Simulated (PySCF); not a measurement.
Isomers of C7H11NO, mass 125.084 u with the commonest isotopes. Method: PBE0-D3(BJ)/def2-SVP geometry optimisation, gas phase (PySCF 2.14.0). One conformer each, none proved a minimum here; rigid rotors.

**Question.** Order these by rotational constant C, largest first.
A. `[CH2:1]=[C:2]=[CH:3][C:4](=[O:5])[NH:6][CH2:7][CH2:8][CH3:9]` with C2–C3–C4–O5 -179°, C3–C4–N6–C7 -178°, C4–N6–C7–C8 107°, N6–C7–C8–C9 -60°
B. `[CH2:1]=[CH:2][C:3](=[CH2:4])[C:5](=[O:6])[N:7]([CH3:8])[CH3:9]` with C1–C2–C3–C4 -178°, C2–C3–C5–O6 -105°, C3–C5–N7–C8 7°
C. `[O:1]=[CH:2][NH:3][C@@H:4]1[CH2:5][C@@H:6]2[CH2:7][CH2:8][C@H:9]12` with O1–C2–N3–C4 0°, C2–N3–C4–C5 -137°
D. `[O:1]=[CH:2][NH:3][C@H:4]1[CH2:5][C:6]12[CH2:7][CH2:8][CH2:9]2` with O1–C2–N3–C4 4°, C2–N3–C4–C5 -146°
E. `[CH2:1]=[C:2]1[CH2:3][CH2:4][C@@H:5]([NH:6][CH:7]=[O:8])[CH2:9]1` with C4–C5–N6–C7 -95°, C5–N6–C7–O8 -1°, C1–C2–C3–C4 170°, C2–C3–C4–C5 -20°, C3–C4–C5–N6 -79°, C4–C5–C9–C2 -41°
F. `[CH:1]#[C:2][C:3](=[O:4])[NH:5][CH2:6][CH2:7][CH2:8][CH3:9]` with C2–C3–N5–C6 178°, C3–N5–C6–C7 -109°, N5–C6–C7–C8 60°, C6–C7–C8–C9 61°
G. `[CH3:1][O:2][C@@H:3]1[CH2:4][CH2:5][CH2:6][C@H:7]1[C:8]#[N:9]` with C1–O2–C3–C4 -171°, O2–C3–C4–C5 -107°, C3–C4–C5–C6 -35°, C4–C5–C6–C7 43°, C5–C6–C7–C8 -161°

**Answer.** B (1160 MHz), D (1128 MHz), G (970.1 MHz), C (936.4 MHz), E (917.5 MHz), F (836.7 MHz), A (795.9 MHz).

**Question.** Order these by rotational constant B, largest first.
A. `[CH3:1][O:2][C@@H:3]1[CH2:4][CH2:5][CH2:6][C@H:7]1[C:8]#[N:9]` with C1–O2–C3–C4 -171°, O2–C3–C4–C5 -107°, C3–C4–C5–C6 -35°, C4–C5–C6–C7 43°, C5–C6–C7–C8 -161°
B. `[NH2:1][C:2](=[O:3])[C@@H:4]1[CH2:5][CH:6]=[CH:7][CH2:8][CH2:9]1` with H–N1–C2–O3 2° and 180°, N1–C2–C4–C5 -152°, C2–C4–C5–C6 -165°, C4–C5–C6–C7 13°, C6–C7–C8–C9 15°, C7–C8–C9–C4 -46°
C. `[O:1]=[CH:2][NH:3][C@@H:4]1[CH2:5][C@@H:6]2[CH2:7][CH2:8][C@H:9]12` with O1–C2–N3–C4 0°, C2–N3–C4–C5 -137°
D. `[CH2:1]=[CH:2][C:3](=[CH2:4])[C:5](=[O:6])[N:7]([CH3:8])[CH3:9]` with C1–C2–C3–C4 -178°, C2–C3–C5–O6 -105°, C3–C5–N7–C8 7°
E. `[O:1]=[CH:2][NH:3][C@H:4]1[CH2:5][C:6]12[CH2:7][CH2:8][CH2:9]2` with O1–C2–N3–C4 4°, C2–N3–C4–C5 -146°
F. `[CH:1]#[C:2][C:3](=[O:4])[NH:5][CH2:6][CH2:7][CH2:8][CH3:9]` with C2–C3–N5–C6 178°, C3–N5–C6–C7 -109°, N5–C6–C7–C8 60°, C6–C7–C8–C9 61°

**Answer.** A (1659 MHz), E (1518 MHz), D (1343 MHz), B (1118 MHz), C (1012 MHz), F (902.8 MHz).

**Question.** Order these by rotational constant A, smallest first.
A. `[CH3:1][O:2][C@@H:3]1[CH2:4][CH2:5][CH2:6][C@H:7]1[C:8]#[N:9]` with C1–O2–C3–C4 -171°, O2–C3–C4–C5 -107°, C3–C4–C5–C6 -35°, C4–C5–C6–C7 43°, C5–C6–C7–C8 -161°
B. `[CH2:1]=[CH:2][C:3](=[CH2:4])[C:5](=[O:6])[N:7]([CH3:8])[CH3:9]` with C1–C2–C3–C4 -178°, C2–C3–C5–O6 -105°, C3–C5–N7–C8 7°
C. `[O:1]=[CH:2][NH:3][C@@H:4]1[CH2:5][C@@H:6]2[CH2:7][CH2:8][C@H:9]12` with O1–C2–N3–C4 0°, C2–N3–C4–C5 -137°
D. `[CH2:1]=[C:2]=[CH:3][C:4](=[O:5])[NH:6][CH2:7][CH2:8][CH3:9]` with C2–C3–C4–O5 -179°, C3–C4–N6–C7 -178°, C4–N6–C7–C8 107°, N6–C7–C8–C9 -60°
E. `[CH2:1]=[C:2]1[CH2:3][CH2:4][C@@H:5]([NH:6][CH:7]=[O:8])[CH2:9]1` with C4–C5–N6–C7 -95°, C5–N6–C7–O8 -1°, C1–C2–C3–C4 170°, C2–C3–C4–C5 -20°, C3–C4–C5–N6 -79°, C4–C5–C9–C2 -41°
F. `[NH2:1][C:2](=[O:3])[C@@H:4]1[CH2:5][CH:6]=[CH:7][CH2:8][CH2:9]1` with H–N1–C2–O3 2° and 180°, N1–C2–C4–C5 -152°, C2–C4–C5–C6 -165°, C4–C5–C6–C7 13°, C6–C7–C8–C9 15°, C7–C8–C9–C4 -46°
G. `[O:1]=[CH:2][NH:3][C@H:4]1[CH2:5][C:6]12[CH2:7][CH2:8][CH2:9]2` with O1–C2–N3–C4 4°, C2–N3–C4–C5 -146°
H. `[CH:1]#[C:2][C:3](=[O:4])[NH:5][CH2:6][CH2:7][CH2:8][CH3:9]` with C2–C3–N5–C6 178°, C3–N5–C6–C7 -109°, N5–C6–C7–C8 60°, C6–C7–C8–C9 61°

**Answer.** A (1853 MHz), B (2163 MHz), G (2423 MHz), D (2493 MHz), H (2825 MHz), F (3329 MHz), E (3574 MHz), C (3865 MHz).

| SMILES | point group | Ia (u·Å²) | Ib (u·Å²) | Ic (u·Å²) | κ | μa (D) | μb (D) | μc (D) |
| --- | --- | --- | --- | --- | --- | --- | --- | --- |
| O=CN[C@@H]1C[C@@H]2CC[C@@H]21 | C1 | 130.75 | 499.55 | 539.68 | -0.95 | 2.97 | 0.62 | 2.09 |
| C#CC(=O)NCCCC | C1 | 178.91 | 559.82 | 604.03 | -0.93 | 0.01 | 3.12 | 1.96 |
| O=CN[C@H]1CC12CCC2 | C1 | 208.58 | 332.93 | 448.13 | -0.40 | 0.21 | 3.17 | 1.16 |
| C=CC(=C)C(=O)N(C)C | C1 | 233.59 | 376.32 | 435.56 | -0.64 | 0.19 | 2.64 | 2.39 |
| NC(=O)[C@@H]1CC=CCC1 | C1 | 151.82 | 452.23 | 539.83 | -0.85 | 0.16 | 2.86 | 2.20 |
| C=C1CC[C@@H](NC=O)C1 | C1 | 141.41 | 508.02 | 550.80 | -0.94 | 3.18 | 0.92 | 0.90 |
| C=C=CC(=O)NCCC | C1 | 202.72 | 549.75 | 634.96 | -0.85 | 1.08 | 3.72 | 0.71 |
| CO[C@@H]1CCC[C@H]1C#N | C1 | 272.73 | 304.62 | 520.96 | 0.56 | 2.92 | 0.87 | 0.53 |

Timing: 8 timed runs behind this (PBE0-D3(BJ)/def2-SVP geometry optimisation; inputs of 20 atoms) needed 99 s to 6.3 min of wall time each (median 3.8 min), on one thread of Arm Neoverse N1 (where recorded). Some hosts were shared with other jobs, which can slow a run.
